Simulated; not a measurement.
Two members of one family (C nanocrystals, cubic, H-capped), computed with an electronic-structure code in the gas phase. The two geometries come from different levels. Binding counts from free atoms in the multiplicity of their measured ground term, without zero-point energy. A dash marks a value that wasn't run or was left out as unsound. The structures are stationary points that may keep the symmetry of their start. Remarks come from the PBE and PBE0 runs and from stability tests at other levels; not every state was tested. HOMO above LUMO (over both spins in singlets and doublets, within one spin in higher multiplets; at PBE or PBE0), or a gap under 0.15 eV within one spin, warns that the state may not be the lowest or that an electron is smeared out.

First: C6H12, rod (singlet, charge 0, PBE0-D4/def2-SVP geometry).

Cartesian coordinates in Å:
```
C 1.3333 -0.1851 0.6012
C -1.1710 -0.0884 0.8916
C -0.1788 -0.4047 -1.4064
C 1.1709 0.0886 -0.8916
C -1.3334 0.1853 -0.6012
C 0.1793 0.4036 1.4061
H 2.2965 0.2122 0.9623
H 1.3685 -1.2780 0.7658
H -1.9927 0.3790 1.4594
H -1.2509 -1.1764 1.0701
H -0.2931 -0.1626 -2.4756
H -0.2128 -1.5064 -1.3328
H 1.2508 1.1766 -1.0701
H 1.9918 -0.3783 -1.4598
H -1.3687 1.2775 -0.7665
H -2.2967 -0.2120 -0.9624
H 0.2135 1.5068 1.3339
H 0.2937 0.1622 2.4760
```

```csv
level,HOMO (eV),LUMO (eV),gap (eV),vertical IE (eV),binding per atom (eV)
PBE-D4/def2-SVP,-6.97,0.89,7.86,–,4.37
PBE-D4/def2-TZVP,-6.99,0.38,7.37,9.84,4.33
r2SCAN-D4/def2-TZVP,-7.24,1.11,8.36,–,4.25
PBE0-D4/def2-SVP,-8.34,1.74,10.09,–,4.34
PBE0-D4/def2-TZVP,-8.31,1.17,9.48,10.27,4.29
```

Remarks: gap within one spin near zero at PBE or PBE0 (+1 doublet).

Second: C10H16 (singlet, charge 0, PBE-D4/def2-SVP geometry).

```csv
atom,x (Å),y (Å),z (Å)
C1,1.448,0.521,0.129
C2,-0.614,-0.165,1.408
C3,0.006,-1.365,-0.722
C4,-0.841,1.009,-0.813
C5,1.451,-0.841,-0.594
C6,-0.606,-1.527,0.683
C7,0.833,0.355,1.532
C8,0.606,1.527,-0.683
C9,-1.451,0.841,0.594
C10,-0.833,-0.355,-1.532
H11,2.490,0.897,0.221
H12,-1.056,-0.285,2.421
H13,0.011,-2.347,-1.243
H14,-1.446,1.735,-1.398
H15,2.072,-1.571,-0.029
H16,1.912,-0.740,-1.601
H17,-0.022,-2.269,1.270
H18,-1.642,-1.924,0.605
H19,1.443,-0.353,2.135
H20,0.843,1.328,2.071
H21,0.613,2.520,-0.184
H22,1.052,1.671,-1.691
H23,-1.481,1.823,1.115
H24,-2.502,0.488,0.513
H25,-0.413,-0.245,-2.556
H26,-1.872,-0.730,-1.651
```

What does the change do? Estimate second minus first.


| level | Δ HOMO (eV) | Δ LUMO (eV) | Δ gap (eV) | Δ vertical IE (eV) | Δ binding per atom (eV) |
| --- | --- | --- | --- | --- | --- |
| PBE-D4/def2-SVP | 0.47 | -0.48 | -0.95 | – | 0.29 |
| PBE-D4/def2-TZVP | 0.48 | -0.44 | -0.91 | -0.84 | 0.27 |
| r2SCAN-D4/def2-TZVP | 0.50 | -0.54 | -1.04 | – | 0.25 |
| PBE0-D4/def2-SVP | 0.54 | -0.49 | -1.02 | – | 0.28 |
| PBE0-D4/def2-TZVP | 0.54 | -0.44 | -0.97 | -0.78 | 0.26 |

Remarks: gap within one spin near zero at PBE or PBE0 (+1 doublet).

Timing: 22 timed runs behind this (inputs of 18 to 26 atoms) took 1.6 to 28 s of wall time each (median 11 s), on 2 to 4 threads of AMD EPYC 7R13 or Arm Neoverse V1, plus one NVIDIA H100 GPU for 12 of the runs. Of these: PBE-D4/def2-SVP single point (2 runs, 18 to 26 atoms), 1.6 to 10 s each on 2 to 4 threads, plus one NVIDIA H100 GPU for one of the runs; PBE0-D4/def2-SVP single point (2 runs, 18 to 26 atoms), 2 to 12 s each on 2 to 4 threads, plus one NVIDIA H100 GPU for one of the runs; PBE0-D4/def2-SVP relaxation (18 atoms), 10 s on 4 threads; PBE0-D4/def2-TZVP single point (7 runs, 18 to 26 atoms), 3.9 to 28 s each on 2 to 4 threads, plus one NVIDIA H100 GPU for 4 of the runs. This isn't a like-for-like benchmark. The hosts and some GPUs were shared with other jobs. The program was a development build.
